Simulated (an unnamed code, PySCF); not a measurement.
This unnamed-code input computes a B3LYP/def2-TZVPD energy:

Unnamed-code input:
```yaml
crystal:
  periodic: [false, false, false]
  atoms:
    - {symbol: B, position_ang: [0.52031654, 0.04190274, -0.10572934]}
    - {symbol: F, position_ang: [0.61068274, -1.27556677, -0.29443230]}
    - {symbol: F, position_ang: [1.62455573, 0.76129983, -0.24919047]}
    - {symbol: O, position_ang: [-0.62519190, 0.65580127, 0.21811235]}
    - {symbol: C, position_ang: [-1.86169716, -0.03779684, 0.39266633]}
    - {symbol: H, position_ang: [-2.22241848, 0.15458989, 1.40236818]}
    - {symbol: H, position_ang: [-2.58033166, 0.35559362, -0.32539917]}
    - {symbol: H, position_ang: [-1.74426047, -1.11092371, 0.24338601]}
basis:
  gaussian:
    orbitals: def2-TZVPD
hamiltonian:
  xc: {name: B3LYP}
output: {forces: true}
```

### Question
Write an input for the same energy in PySCF and say what it gives.

### Answer

```python
from pyscf import gto, scf, dft

mol = gto.M(
    atom='''
    B     0.52031654    0.04190274   -0.10572934
    F     0.61068274   -1.27556677   -0.29443230
    F     1.62455573    0.76129983   -0.24919047
    O    -0.62519190    0.65580127    0.21811235
    C    -1.86169716   -0.03779684    0.39266633
    H    -2.22241848    0.15458989    1.40236818
    H    -2.58033166    0.35559362   -0.32539917
    H    -1.74426047   -1.11092371    0.24338601
    ''',
    basis='def2-tzvpd',
    charge=0,
    spin=0,
    verbose=4,
)

mf = dft.RKS(mol, xc='b3lyp').density_fit(auxbasis='def2-universal-jkfit')
mf.grids.level = 3
mf.conv_tol = 1e-9
mf.max_cycle = 100
mf.max_memory = 1500
mf.kernel()
if not mf.converged:
    mf = mf.newton()
    mf.kernel(mf.make_rdm1())
mf.analyze()
```
It gives -339.99633 Eh, and the unnamed code -339.99626 Eh, a difference of 0.07 mEh, from the treatment of integrals and grids.
